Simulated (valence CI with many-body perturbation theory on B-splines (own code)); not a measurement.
**Fm LXXXVI: E2, M1 decay**

Method: relativistic CI+MBPT: five valence electrons over a frozen Dirac-Fock core [Ne], radial functions for each j: 9 s, 9 p, 8 d, 6 f, 3 g, 1 h, with the one-electron correlation potential Σ1 (screened to all orders), the two-electron term Σ2, the three-electron term Σ3, Breit, model QED; selected single and double excitations, second order for the rest (own B-spline code, finite nucleus).

The last digits are not significant, and no measured levels were compared; by estimate large intervals hold to a few tenths of a per cent, small ones and those within an open d or f shell to about a per cent. Among the levels kept, up to 620 cm⁻¹ of a level comes from second order outside the variational space, and about a tenth of that is noise between levels of different J, which matters for small intervals.

Lines 1 to 20 of 20 in falling wavelength, among levels below 21849 × 10³ cm⁻¹, chosen from the decays that carry over 1 % of a level's rate. Wavelengths and rates use the calculated energies. Electric multipoles are in the length gauge, E1 and E2 with the static RPA response of the core. Weak lines are less certain than strong ones. Lines between different terms over intervals too small for the method are left out, as are lines whose strength nearly cancels.

Levels are named by their leading jj configuration (3d3/2^4 stands for four electrons in 3d with j = 3/2), which in mixed levels can hold well under half, so a name can repeat and another be missing. Letters in brackets count levels of one name in rising energy.

```tsv
λ vac (nm)	Upper	Lower	Type	A (s⁻¹)	Branch %
3.799	(3s^2 3p1/2 3p3/2 3d5/2) J=9/2	(3s^2 3p1/2 3p3/2 3d3/2) J=7/2	M1	1.95e+08	11.4
0.8004	(3s^2 3p1/2 3p3/2 3d5/2) J=7/2 [a]	(3s^2 3p1/2^2 3d5/2) J=5/2	M1	1.97e+10	79.2
0.7915	(3s^2 3p1/2 3p3/2 3d5/2) J=9/2	(3s^2 3p1/2^2 3d5/2) J=5/2	E2	1.51e+09	88.4
0.7900	(3s^2 3p1/2 3p3/2 3d3/2) J=5/2 [a]	(3s^2 3p1/2^2 3d3/2) J=3/2	M1	1.11e+10	30.9
0.7900	(3s^2 3p1/2 3p3/2 3d3/2) J=5/2 [a]	(3s^2 3p1/2^2 3d3/2) J=3/2	E2	7.45e+08	2.1
0.7873	(3s^2 3p1/2 3p3/2 3d5/2) J=5/2 [a]	(3s^2 3p1/2^2 3d5/2) J=5/2	M1	1.28e+10	1.2
0.7867	(3s^2 3p1/2 3p3/2^2) J=3/2	(3s^2 3p1/2^2 3p3/2) J=3/2	M1	3.36e+10	97.5
0.7867	(3s^2 3p1/2 3p3/2^2) J=3/2	(3s^2 3p1/2^2 3p3/2) J=3/2	E2	8.20e+08	2.4
0.7861	(3s^2 3p1/2 3p3/2 3d3/2) J=1/2 [a]	(3s^2 3p1/2^2 3d3/2) J=3/2	M1	1.79e+10	2.3
0.7818	(3s^2 3p1/2 3p3/2 3d3/2) J=7/2	(3s^2 3p1/2^2 3d3/2) J=3/2	E2	1.73e+09	23.2
0.7791	(3s^2 3p1/2 3p3/2^2) J=5/2	(3s^2 3p1/2^2 3p3/2) J=3/2	M1	5.63e+09	24.9
0.7791	(3s^2 3p1/2 3p3/2^2) J=5/2	(3s^2 3p1/2^2 3p3/2) J=3/2	E2	2.93e+09	13.0
0.7678	(3s^2 3p1/2 3p3/2^2) J=1/2	(3s^2 3p1/2^2 3p3/2) J=3/2	M1	1.76e+10	83.9
0.7678	(3s^2 3p1/2 3p3/2^2) J=1/2	(3s^2 3p1/2^2 3p3/2) J=3/2	E2	2.23e+09	10.6
0.5630	(3s 3p1/2^2 3p3/2 3d3/2) J=5/2 [a]	(3s^2 3p1/2^2 3p3/2) J=3/2	E2	3.81e+09	1.7
0.5601	(3s 3p1/2^2 3d3/2^2) J=3/2	(3s^2 3p1/2^2 3d3/2) J=3/2	E2	3.34e+09	1.9
0.5587	(3s 3p1/2^2 3p3/2 3d3/2) J=7/2	(3s^2 3p1/2^2 3p3/2) J=3/2	E2	6.19e+09	3.1
0.5562	(3s 3p1/2^2 3d3/2^2) J=5/2	(3s^2 3p1/2^2 3d3/2) J=3/2	E2	1.28e+10	6.0
0.5482	(3s 3p1/2^2 3d3/2^2) J=1/2	(3s^2 3p1/2^2 3d3/2) J=3/2	E2	9.59e+09	4.8
0.4767	(3s 3p1/2^2 3p3/2 3d5/2) J=1/2	(3s^2 3p1/2^2 3p3/2) J=3/2	E2	2.38e+10	1.3
```

Time and hardware: the run behind this needed 5 min of wall time on one thread of Arm Neoverse N1. The host was shared, so the time is rough.
